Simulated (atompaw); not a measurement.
## Building the PAW (atompaw) potential for nobelium (LDA (PW92), scalar-relativistic).

```json
{"Element": "nobelium (No)", "Generator": "atompaw 4.2.0.5", "Type": "PAW", "Functional": "LDA (PW92)", "Relativity": "scalar-relativistic", "Frozen core": "[Xe] 4f14", "Valence charge": "34", "Reference configuration": "5d10 5f13.5 6s2 6p6 6d0.5 7s2 7p0", "Partial waves": "6s (bound); 7s (bound); 6p (bound); 7p (bound, empty); 5d (bound); 6d (bound); 5f (bound); 5f channel at -0.3 Ry", "Local potential": "troulliermartins scheme with l = 4 at 0.5 Ry, radius 2.15 bohr", "Core correction": "smooth core density matched at 2.05 bohr", "Augmentation charge": "besselshape compensation charge, radius 2.40 bohr; PAW radius 2.40 bohr; waves and projectors: bloechl"}
```

All-electron outer shells of the reference configuration (LDA (PW92), scalar-relativistic, ld1.x):

```json
{"shell": "5s", "level (eV)": "-477.43", "outermost node (bohr)": "0.31", "outermost maximum (bohr)": "0.52"}
{"shell": "5p", "level (eV)": "-305.54", "outermost node (bohr)": "0.35", "outermost maximum (bohr)": "0.59"}
{"shell": "5d", "level (eV)": "-149.66", "outermost node (bohr)": "0.36", "outermost maximum (bohr)": "0.65"}
{"shell": "6s", "level (eV)": "-66.77", "outermost node (bohr)": "0.64", "outermost maximum (bohr)": "1.09"}
{"shell": "6p", "level (eV)": "-27.79", "outermost node (bohr)": "0.73", "outermost maximum (bohr)": "1.35"}
{"shell": "5f", "level (eV)": "-8.64", "outermost node (bohr)": "0.36", "outermost maximum (bohr)": "0.78"}
{"shell": "7s", "level (eV)": "-4.89", "outermost node (bohr)": "1.44", "outermost maximum (bohr)": "2.97"}
{"shell": "7p", "level (eV)": "-1.07", "outermost node (bohr)": "1.91", "outermost maximum (bohr)": "4.77"}
{"shell": "6d", "level (eV)": "-1.05", "outermost node (bohr)": "0.88", "outermost maximum (bohr)": "2.25"}
```

Task: Does the generator finish with these settings?

Result: Yes, a potential is produced.

Task: Estimate the cutoffs (Ry, on a coarse ladder) from which the occupation-weighted sum of valence levels, in a spherical-Bessel basis at the reference potential, stays within 10 and 1 mRy of its value at 400 Ry.

Result: 60 Ry and 70 Ry.

Task: What does a ghost test show?

Result: No extra level below or beside the all-electron valence levels (s, p, d, f tested).

Task: Is the overlap operator S = 1 + Σ q|β⟩⟨β| positive definite (Bessel basis up to 400 Ry)?

Result: Yes: its lowest eigenvalue is 0.34 (s channel).

Cost: the atompaw run behind this needed 26 s on one thread (processor not recorded).
